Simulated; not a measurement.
Ideal-gas functions of ClH₃SiZn (`Cl[SiH2][ZnH]`) at 500 K and 1 bar, from a frequency run at PBE0-D4/def2-TZVP.

Molar mass 131.95 g/mol, point group Cs (symmetry number 1), electronic degeneracy 1, moments of inertia 46.012, 327.559, 367.826 u Å². Harmonic wavenumbers (cm⁻¹, unscaled): 93, 319, 331, 424, 477, 526, 691, 794, 935, 1868, 2198, 2206.

Use S(trans) = R[1.5 ln M + 2.5 ln T − 1.1517]; rotational temperatures θ = 24.2544 K / I; S(rot) = R[ln(√π/σ · √(T³/θAθBθC)) + 1.5]; for each mode x = 1.438777 ν̃/T, S = R[x/(eˣ − 1) − ln(1 − e⁻ˣ)] and H = RT x/(eˣ − 1); 1 cm⁻¹ = 0.0119627 kJ/mol; R = 8.31446 J/(mol·K).

Problem. By hand: the entropy, in J/(mol·K).

Solution. Translation 180.5. Rotation: θ = 0.5271, 0.074, 0.0659 K, giving 119.5. Vibration, mode by mode: 19.30, 9.31, 9.03, 7.16, 6.30, 5.62, 3.85, 3.05, 2.21, 0.25, 0.11, 0.11, in all 66.3. Electronic 0.0. Sum 366.3 J/(mol·K).

Problem. By hand: H − E and G − E in kJ/mol, counted from the electronic energy.

Solution. Zero-point energy ½ × 10862 × 0.0119627 = 65.0; thermal vibration 17.9; translation, rotation and pV give 4 RT = 16.6. H − E = 99.5 kJ/mol, and G − E = 99.5 − 500 × 366.3/1000 = -83.7 kJ/mol.

Vibration gives 18 % of the entropy, 19.3 J/(mol·K) of it from the mode under 150 cm⁻¹: soft modes count most, and the harmonic formula is weakest for them.

Wall-clock times of runs on this molecule (6 atoms): PBE0-D4/def2-TZVP relaxation, 12 s; PBE0-D4/def2-TZVP vibrational analysis, 68 s. They ran on 2 threads of AMD EPYC 7B13. The hosts were shared, so the times are rough. The program was a development build.
